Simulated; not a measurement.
**Ligand exchange: GeH2(CH3)(SH) + SnH3(SH) → GeH2(SH)2 + SnH3(CH3)**

Species: GeH2(CH3)(SH), singlet; SnH3(SH), singlet; GeH2(SH)2, singlet; SnH3(CH3), singlet. The partners trade CH3 for SH: Ge–CH3 and Sn–SH bonds give way to Ge–SH and Sn–CH3.

Shapes, held fixed at every level: PBE0-D4/def2-TZVP. Flexible molecules stand in one conformer, not always the lowest. Programs: an electronic-structure code. The zero-point and thermal change to 298 K, harmonic and unscaled (PBE0-D4/def2-TZVP), is -0.5 kJ/mol.

| level | kind | ΔH(298 K) (kJ/mol) | less CCSD(T)/def2-TZVPP | core time (sum over the molecules) |
| --- | --- | --- | --- | --- |
| HF/def2-TZVPP | Hartree–Fock | +26.2 | +8.3 | – |
| PBE-D4/def2-TZVPP | GGA | +16.5 | -1.4 | 13 s |
| PBE0-D4/def2-TZVPP | global hybrid | +19.1 | +1.2 | 17 s |
| r2SCAN0-D4/def2-TZVPP | global hybrid | +20.7 | +2.8 | 28 s |
| wB97X-V/def2-TZVPP | range-separated hybrid | +20.7 | +2.8 | 42 s |
| B2PLYP/def2-TZVPP | double hybrid | +19.2 | +1.3 | 27 s |
| CCSD/def2-SVP | coupled cluster or CI | +21.3 | +3.4 | – |
| CCSD(T)/def2-TZVPP | coupled cluster or CI | +17.9 | 0.0 | 2.9 min |

The highest level, CCSD(T)/def2-TZVPP, gives ΔH(298 K) = +17.9 kJ/mol; the levels span +16.5 to +26.2. The column of differences is taken from that level and isn't an error. No measured value is set beside it here. For atoms past krypton def2 sets carry core potentials with scalar relativity. Relativity is left out for Ge. Outer-core shells of Ge, Sn are correlated in most correlated rows, in sets that cover them unevenly. Core time is wall time times threads, on shared x86 and Arm servers, and rough.

Time and hardware: 32 timed runs behind this (inputs of 6 to 9 atoms) took 0.8 to 91 s of wall time each (median 2.7 s), on 2 to 4 threads of AMD EPYC 7R13 or Arm Neoverse V2 (where recorded), plus one NVIDIA H100 GPU for one of the runs. Among them: PBE-D4/def2-TZVPP single point (4 runs), 0.9 to 2.1 s each on 2 to 4 threads; PBE0-D4/def2-TZVP vibrational analysis (4 runs), 25 to 91 s each on 2 to 4 threads. This isn't a like-for-like benchmark. Some hosts and some GPUs were shared, and the program was a development build.
